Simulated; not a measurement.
`CC[SiH2][AlH2]` + H₂O → `O[SiH2][AlH2]` + `CC`  (formal hydrolysis of the Si–C bond)

Calculated with an electronic-structure code (gas phase, PBE0-D4/def2-TZVP geometries, no zero-point term in ΔE). CBS: MP2 limit from def2 TZ/QZ plus the TZ coupled-cluster correction, frozen cores. This one scheme is used for every species. DFT in def2-TZVPP. B3LYP here is the variant with VWN-RPA as its local correlation; programs differ in this. Each species was taken in one conformer, which may not be the lowest.

Q: Is it downhill or uphill in electronic energy at CCSD(T)/CBS, and by how much? (An estimate is asked.)

A: The calculation gave: Downhill: ΔE = -83.9 kJ/mol.

Q: What do these levels give: r2SCAN-D4, PBE0-D4, B3LYP-D4, B2PLYP, r2SCAN, PBE0? (Best estimate.)

A: the program gave: r2SCAN-D4 -87.8, PBE0-D4 -79.6, B3LYP-D4 -90.8, B2PLYP -96.1, r2SCAN -89.6, PBE0 -84.8 kJ/mol.

Largest T1 diagnostic among the species: 0.012.

The D4 term adds +9.1 kJ/mol with B3LYP and +5.2 kJ/mol with PBE0; it sums over pairs of atoms, weighted by their polarisabilities, and B3LYP, whose exchange is more repulsive, gets the larger term. In def2-TZVPP, CCSD(T) changes the Hartree–Fock value by +27.0 kJ/mol (the triples alone add +3.8 kJ/mol) and MP2 changes it by +26.7 kJ/mol.

Wall times of runs on species here (3 to 13 atoms): PBE0-D4/def2-TZVPP single point (4 runs), 0.2 to 4 s each; CCSD(T)/def2-TZVPP single point (4 runs), 0.3 s to 2 min each. They ran on 2 to 4 threads of Arm Neoverse N1 or Arm Neoverse V1 (where recorded). Some hosts were shared with other jobs. The program was a development build.
